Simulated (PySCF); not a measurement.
The aim was a calculation of C₃H₁₀AlClOSi (SMILES C[Si](C)(C)[O][AlH][Cl]), singlet, geometry from GFN2-xTB (such geometries of metal compounds can be far from the true shape) with CASSCF(4,6)/STO-3G (PySCF).

The PySCF input:
```python
from pyscf import gto, scf, mcscf
import numpy

mol = gto.M(
    atom='''
Al   -1.087746    1.466820   -0.334300
Cl   -0.171544    3.229951    0.049629
H    -2.511946    1.398781   -0.837821
O    -0.342125   -0.005942   -0.123473
Si    0.372540   -1.484308    0.080332
C     0.511014   -1.785153    1.956138
C    -0.748919   -2.775159   -0.758132
C     2.087063   -1.397965   -0.745238
H     0.982289   -2.739742    2.167041
H    -0.467607   -1.788648    2.427852
H     1.101823   -1.010753    2.437014
H    -1.743641   -2.775704   -0.322132
H    -0.341260   -3.775527   -0.653887
H    -0.859013   -2.571882   -1.819419
H     2.700026   -0.619454   -0.300247
H     2.002586   -1.179494   -1.806119
H     2.620164   -2.337903   -0.643543
''',
    basis='sto-3g',
    charge=0,
    spin=0,
    verbose=4,
)

mf = scf.RHF(mol)
mf.kernel()
mc = mcscf.CASSCF(mf, 58, 4)
mc.fix_spin_(ss=0.0)
mc.kernel()
occ = numpy.linalg.eigvalsh(mc.fcisolver.make_rdm1(mc.ci, mc.ncas, mc.nelecas))[::-1]
ss = mc.fcisolver.spin_square(mc.ci, mc.ncas, mc.nelecas)[0]
print('natural occupations', occ.round(4), ' <S^2>', round(ss, 4))
```

It wrote (shortened):

```

******** <class 'pyscf.scf.hf.RHF'> ********
method = RHF
initial guess = minao
damping factor = 0
level_shift factor = 0
DIIS = <class 'pyscf.scf.diis.CDIIS'>
diis_start_cycle = 1
diis_space = 8
diis_damp = 0
SCF conv_tol = 1e-09
SCF conv_tol_grad = None
SCF max_cycles = 50
direct_scf = True
direct_scf_tol = 1e-13
Set gradient conv threshold to 3.16228e-05
Initial guess from minao.
init E= -1171.19353141363
  HOMO = -0.348657253060107  LUMO = 0.0884794332754074  gap/eV = 11.89510
cycle= 1 E= -1171.17828461979  delta_E= 0.0152  |g|= 0.575  |ddm|= 4.63
  HOMO = -0.123152773400558  LUMO = 0.33473141509066  gap/eV = 12.45966
cycle= 2 E= -1171.29282957822  delta_E= -0.115  |g|= 0.248  |ddm|= 1.22
  HOMO = -0.301212008261524  LUMO = 0.329043489009169  gap/eV = 17.15013
cycle= 3 E= -1171.31294220986  delta_E= -0.0201  |g|= 0.0385  |ddm|= 0.381
  HOMO = -0.297517514695362  LUMO = 0.332277021878181  gap/eV = 17.13758
cycle= 4 E= -1171.3137300768  delta_E= -0.000788  |g|= 0.00638  |ddm|= 0.0864
  HOMO = -0.297475066505547  LUMO = 0.330565644717838  gap/eV = 17.08986
cycle= 5 E= -1171.31375403129  delta_E= -2.4e-05  |g|= 0.00181  |ddm|= 0.0144
  HOMO = -0.297517615416737  LUMO = 0.330185197962704  gap/eV = 17.08066
cycle= 6 E= -1171.31375649712  delta_E= -2.47e-06  |g|= 0.000359  |ddm|= 0.00497
  HOMO = -0.297541291009879  LUMO = 0.330219619600976  gap/eV = 17.08224
cycle= 7 E= -1171.31375660216  delta_E= -1.05e-07  |g|= 6.53e-05  |ddm|= 0.00103
  HOMO = -0.297527816257226  LUMO = 0.330205245718985  gap/eV = 17.08149
cycle= 8 E= -1171.31375660629  delta_E= -4.13e-09  |g|= 1.59e-05  |ddm|= 0.000203
  HOMO = -0.297523197138884  LUMO = 0.330204380725702  gap/eV = 17.08134
cycle= 9 E= -1171.31375660656  delta_E= -2.67e-10  |g|= 2.41e-06  |ddm|= 5.92e-05
  HOMO = -0.29752287033628  LUMO = 0.330204660524559  gap/eV = 17.08134
Extra cycle  E= -1171.31375660657  delta_E= -1.39e-11  |g|= 9.04e-07  |ddm|= 5.41e-06
converged SCF energy = -1171.31375660657
Traceback (most recent call last):
  File "input.py", line 34, in <module>
  File "site-packages/pyscf/mcscf/mc1step.py", line 870, in kernel
  File "site-packages/pyscf/mcscf/casci.py", line 878, in check_sanity
AssertionError
```

### Question
Find the mistake and give the fix.

### Answer
The active space reaches past the basis. The run stops with an error: `AssertionError`. Mend: 6 orbitals.
```diff
 mf.kernel()
-mc = mcscf.CASSCF(mf, 58, 4)
+mc = mcscf.CASSCF(mf, 6, 4)
 mc.fix_spin_(ss=0.0)
```
The mended run converges to -1171.34209 Eh.
